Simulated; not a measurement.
Coupled-cluster diagnostics for TaC₈⁺.

Geometry of the singlet (PBE-D4/def2-SVP):

```csv
atom,x (Å),y (Å),z (Å)
Ta1,1.290,-2.442,1.651
C2,-1.473,2.181,-0.610
C3,0.320,0.350,-1.602
C4,-1.030,1.186,0.289
C5,1.030,-1.368,0.091
C6,-0.634,0.259,1.175
C7,0.168,-0.790,1.213
C8,-0.578,1.270,-1.113
C9,0.907,-0.647,-1.094
```

In the def2 sets Ta takes a core potential; there is no spin–orbit coupling. Correlated methods freeze 8 core orbitals; core or outer-core shells of Ta are correlated, in sets that lack core-valence functions. Another isomer (singlet) lies 1.40 eV lower at PBE0-D4/def2-TZVP; other spin states weren't run for this one.

Task: Estimate the CCSD(T) correlation energy, the shares of MP2 and (T), T1 and the reference's ⟨S²⟩ for: charge 1, singlet, own geometry in def2-SVP; and the rough time on 4 threads of Arm Neoverse V1 on a shared host.

Result: 
```csv
state,basis,correlation (eV),MP2 share (%),(T) share (%),T1,⟨S²⟩ (pure),wall time,remarks
"charge 1, singlet, own geometry",def2-SVP,-37.069,95.0,7.2,0.036,0.00 (0.00),3.1 min,restricted SCF unstable
```
Customary marks for T1 are 0.02 (closed shells), 0.045 (open shells) and about 0.05 (3d metals). T1 exceeds 0.02 in 1 of 1 rows and 0.045 in 0; the higher it lies, the less the single-reference result can be trusted.
